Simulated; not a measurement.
Consider the redistribution: `[SiH3][CH2][SnH2][Cl]` + `O[SiH](O)CCl` → `[OH][SnH2][CH2][SiH3]` + `O[SiH](Cl)CCl`.

Computed with an electronic-structure code on PBE0-D4/def2-TZVP structures; ΔE is electronic, products minus reactants. CCSD(T)/CBS is the MP2 limit (def2-TZVPP, def2-QZVPP) plus CCSD(T) − MP2 in def2-TZVPP, frozen cores. Functionals use def2-TZVPP. B3LYP here is the variant with VWN-RPA as its local correlation; programs differ in this. Elements past krypton have def2 core potentials. For Sn outer-core shells are correlated without core-valence functions, which leaves a few kJ/mol of doubt a bond. One conformer a species, not always the lowest.

| level | ΔE (kJ/mol) |
| --- | --- |
| B2PLYP | 80.3 |
| B3LYP | 82.1 |

Problem. What does CCSD(T)/CBS give? (Best estimate.)

Solution. The calculation gave: +78.4 kJ/mol. The listed levels differ from it by 1.9, 3.7 kJ/mol.

Largest T1 diagnostic among the species: 0.013.

From PBE to PBE0 (25 % exact exchange), in def2-TZVPP and without D4, ΔE moves by +7.5 kJ/mol. In def2-TZVPP, CCSD(T) changes the Hartree–Fock value by −20.0 kJ/mol (the triples alone add −3.4 kJ/mol) and MP2 changes it by −21.2 kJ/mol.

CCSD(T)/CBS has its own doubt, a few kJ/mol and more with outer-core shells, so smaller differences from it don't rank the levels.

Wall times of runs on species here (9 to 12 atoms): PBE0-D4/def2-TZVPP single point (4 runs), 2.5 to 6 s each; MP2/def2-QZVPP single point (4 runs), 15 to 30 s each; PBE0-D4/def2-TZVP relaxation (4 runs), 27 to 70 s each; CCSD(T)/def2-TZVPP single point (4 runs), 97 s to 5 min each. They ran on 4 threads of various AMD EPYC and Arm Neoverse processors. The hosts were shared with other jobs. The program was a development build.
